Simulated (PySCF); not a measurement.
Isomers of C3H5NO2Si, one GFN2-xTB conformer each. Single-point energies are computed at PBE0/pcSseg-1 (PySCF, gas phase, no added dispersion term), electronic only.

| SMILES | GFN2-xTB relative energy (kcal/mol) |
| --- | --- |
| N#CCC(=O)O[SiH3] | 0.0 |
| [SiH3]Oc1ccon1 | 4.1 |

Conformers: `[N:1]#[C:2][CH2:3][C:4](=[O:5])[O:6][SiH3:7]` with C2–C3–C4–O5 -126°, C3–C4–O6–Si7 -178°; `[SiH3:1][O:2][c:3]1[cH:4][cH:5][o:6][n:7]1` with Si1–O2–C3–C4 180°.

Q: What does PBE0/pcSseg-1 give for the same structures?

A: 
```json
{"SMILES": "N#CCC(=O)O[SiH3]", "PBE0/pcSseg-1 E (Eh)": "-611.51019", "PBE0/pcSseg-1 (kcal/mol)": "0.0", "GFN2-xTB (kcal/mol)": "0.0", "point group": "C1"}
{"SMILES": "[SiH3]Oc1ccon1", "PBE0/pcSseg-1 E (Eh)": "-611.45656", "PBE0/pcSseg-1 (kcal/mol)": "33.7", "GFN2-xTB (kcal/mol)": "4.1", "point group": "Cs"}
```

Both levels put the same isomer lowest. As drawn, the lower has a C=O bond, a C≡N group and a C(=O)–O unit, which the higher lacks; the higher has an aromatic ring and an N–O linkage, which the lower lacks.

Q: Which frontier levels, dipoles and rotational constants go with these structures?

A: 
| SMILES | HOMO (eV, PBE0/pcSseg-1) | LUMO (eV) | dipole (D) | A, B, C (MHz) |
| --- | --- | --- | --- | --- |
| N#CCC(=O)O[SiH3] | -8.73 | -0.68 | 3.09 | 4010, 1368, 1099 |
| [SiH3]Oc1ccon1 | -7.68 | -0.31 | 1.78 | 7541, 1365, 1171 |

Of two timed runs behind this (PBE0/pcSseg-1 NMR shielding; inputs of 12 atoms), the shorter needed 15 s of wall time and the longer 24 s, on one thread of Arm Neoverse V1 or Intel Xeon Platinum 8259CL. The hosts were shared, so the times are rough.
